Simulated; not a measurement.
Polarisability of the zinc ion Zn+, [Ar] 3d10 4s1, at imaginary frequency. Method: scalar-relativistic Kohn-Sham, LB94 model potential, spin-unpolarised, spherical densities, finite nucleus; Fermi nuclear charge, rms radius 3.9283 fm; computed with a radial shooting solver on a logarithmic mesh with Libxc functionals. Response by self-consistent Sternheimer equations with the Hartree and adiabatic LDA kernel, the relativistic mass of each level held fixed and spin-orbit coupling left out.

| w (hartree) | alpha1(iw) (bohr^3) | alpha2(iw) (bohr^5) |
|---|---|---|
| 0.00266 | 12.58 | 47.08 |
| 0.0143 | 12.56 | 47.04 |
| 0.0360 | 12.43 | 46.85 |
| 0.0697 | 12.04 | 46.25 |
| 0.118 | 11.16 | 44.78 |
| 0.186 | 9.654 | 41.86 |
| 0.280 | 7.683 | 36.90 |
| 0.413 | 5.669 | 29.88 |
| 0.605 | 3.973 | 21.72 |
| 0.892 | 2.695 | 14.06 |
| 1.35 | 1.767 | 8.131 |
| 2.12 | 1.086 | 4.199 |
| 3.59 | 0.5829 | 1.871 |
| 6.94 | 0.2382 | 0.6413 |
| 17.5 | 0.05470 | 0.1233 |

Static values: alpha1 = 12.58 bohr^3 (1.865 angstrom^3; uncoupled 18.56), alpha2 = 47.08 bohr^5, alpha3 = 370.4 bohr^7. C6 = 47.97, C8 = 1054, triple-dipole C9 = 406.7 atomic units. One-pole (London) frequency 4 C6 / (3 alpha1^2) = 0.404 hartree, against 0.736 for minus the highest occupied eigenvalue.

The calculation behind this took 0.47 s of wall time on one thread (processor not recorded).
